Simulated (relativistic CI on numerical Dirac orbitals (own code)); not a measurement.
Calculated at this level of theory: Dirac-Coulomb-Breit CI, separate exchange-only KLI orbitals for each configuration, a model potential for QED, unscaled Slater integrals (own radial code, finite nucleus).

The strongest absorption lines from the ground level of an ion, among the configurations computed and to levels below about 556 eV (vacuum wavelength in Å, gf): 30.108 (5), 30.277 (0.75), 30.467 (2.9), 30.651 (0.36), 32.769 (0.74), 35.741 (0.33), 35.806 (0.44), 36.401 (0.41).

(1) Which ion is it?
A. No LXIV
B. Bh LXIX
C. Bk LIX
D. Bk LVII

Results:

(1) C. Bk LIX has 39 electrons and the ground level 4s2 4p6 4d3 2D_3/2; the strongest line goes to 4s2 4p6 4d2 4f 4G°_5/2. The pattern of lines fixes the number of electrons, and along that sequence the line energies rise steadily with the charge (about as its square where n changes within one kind of shell, about linearly where n is kept but much faster in heavy ions where fine structure, which grows about as Z⁴, sets the gap, and irregularly where shells cross), which fixes Z. Configurations outside the model, such as inner-shell arrays, can give stronger lines. At this charge energies of transitions that change n are usually good to better than 1 %, and those within a shell (Δn = 0) to a few per cent.

LS names give the leading component of a level, which can be under half, so a name can repeat, a term be missing and a line seem to break the LS rules.

Time and hardware: the run behind this needed 1.5 s of wall time on one thread of Arm Neoverse V2. The host was shared, so the time is rough.
